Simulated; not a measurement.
Reactions of `S=C=[N][GeH3]`.

Isolated molecules relaxed with PBE0-D4/def2-TZVP; ΔE leaves out vibrations. CBS: MP2 limit from def2 TZ/QZ plus the TZ coupled-cluster correction, frozen cores. This one scheme is used for every species. Functionals use def2-TZVPP. B3LYP here is the variant with VWN-RPA as its local correlation; programs differ in this. For Ga, Ge outer-core shells are correlated without core-valence functions, which leaves a few kJ/mol of doubt a bond. Scalar relativity is left out up to krypton. Each species was taken in one conformer, which may not be the lowest.

```tsv
reaction	HF/CBS(def2) (kcal/mol)	r2SCAN-D4 (kcal/mol)	PBE-D4 (kcal/mol)	B3LYP-D4 (kcal/mol)	CCSD(T)/CBS(def2) (kcal/mol)
`S=C=[N][GeH3]` + `NC(=O)S` → `O=C(S)[NH][GeH3]` + `N=C=S`	11.1	4.9	4.5	5.8	5.6
`S=C=[N][GeH3]` + `[SiH3]S` → `[SiH3][S][GeH3]` + `N=C=S`	5.7	-2.1	-3.5	-0.7	-0.3
`S=C=[N][GeH3]` + `OCBCl` → `ClBC[O][GeH3]` + `N=C=S`	11.5	7.7	7.7	8.0	8.9
`S=C=[N][GeH3]` + `C=C(C)C=O` → `C=[C]([GeH3])C=O` + `CN=C=S`	25.9	21.8	19.4	21.2	21.9
`S=C=[N][GeH3]` + `CN[SiH3]` → `[SiH3][NH][GeH3]` + `CN=C=S`	6.7	3.7	3.0	4.0	4.2
`S=C=[N][GeH3]` + `BC(=C)O` → `BC(=C)[O][GeH3]` + `N=C=S`	11.9	6.6	6.3	6.9	7.8
`S=C=[N][GeH3]` + `OC(O)O` → `OC(O)[O][GeH3]` + `N=C=S`	9.2	4.0	4.1	4.8	5.7
`S=C=[N][GeH3]` + `[CH3][GaH2]` → `[GaH2][GeH3]` + `CN=C=S`	17.5	13.0	9.8	12.5	15.5
`S=C=[N][GeH3]` + `CC(F)CF` → `FC[CH](F)[GeH3]` + `CN=C=S`	32.8	26.0	22.8	25.5	27.3
`S=C=[N][GeH3]` + `[CH3][AlH][CH2]F` → `F[CH2][AlH][GeH3]` + `CN=C=S`	22.2	17.4	13.7	17.2	19.0
```

Largest T1 diagnostic: 0.019, for `N=C=S`.

Wall times of runs on species here (4 to 12 atoms): PBE-D4/def2-TZVPP single point (23 runs), 0.7 to 13 s each; B3LYP-D4/def2-TZVPP single point (23 runs), 1.1 to 17 s each; PBE0-D4/def2-TZVP relaxation (23 runs), 5.5 to 92 s each; PBE0-D4/def2-TZVP vibrational analysis (17 runs), 20 s to 6.5 min each. They ran on 2 to 4 threads of various AMD EPYC, Arm Neoverse and Intel Xeon processors (where recorded). Some hosts were shared with other jobs. The program was a development build.
